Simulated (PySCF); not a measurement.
B3LYP has the VWN-RPA correlation part, as in Gaussian. Excitations are Tamm–Dancoff values on a coarser integration grid. The basis has no diffuse functions, so Rydberg states are missing or too high.

Cartesian coordinates (Å):
```xyz
24

C     -0.7304     1.1490     0.6606
C      0.4867     1.3811    -0.3813
B     -0.5310    -1.5681     0.4143
B      1.0339    -0.9247     1.0017
B     -1.0300     0.8827    -1.0065
B      0.8657     0.8223     1.1947
B     -0.4991    -0.2426     1.5993
B      0.8085    -1.3126    -0.7323
B     -0.8616    -0.8644    -1.1992
B      0.5024     0.2074    -1.6032
B      1.6651     0.1704    -0.2532
B     -1.6617    -0.2056     0.2493
H     -1.1856     2.0453     1.0772
H      0.7560     2.4156    -0.5849
H     -0.9259    -2.6550     0.7246
H      1.7680    -1.5354     1.7232
H     -1.6840     1.6905    -1.5906
H      1.3678     1.5933     1.9530
H     -0.8963    -0.2352     2.7257
H      1.3946    -2.2125    -1.2617
H     -1.4823    -1.4319    -2.0507
H      0.8677     0.5328    -2.6928
H      2.8053     0.4711    -0.4429
H     -2.8340    -0.1735     0.4757
```
Charge 0, spin multiplicity 1.

What is the computed HOMO–LUMO gap, S1 excitation (TDA), adiabatic ionisation energy (no zero-point term), T1 excitation (TDA), total energy, dipole moment, HOMO and hole reorganisation energy (four-point) (PySCF with B3LYP-D3(BJ)/def2-SVP)?


| Quantity | Value |
|---|---|
| HOMO–LUMO gap | 8.28 eV |
| S1 excitation (TDA) | 7.19 eV |
| adiabatic ionisation energy (no zero-point term) | 10.05 eV |
| T1 excitation (TDA) | 6.92 eV |
| total energy | -331.9253 Ha |
| dipole moment | 4.31 D |
| HOMO | -8.74 eV |
| hole reorganisation energy (four-point) | 113.6 kJ/mol |
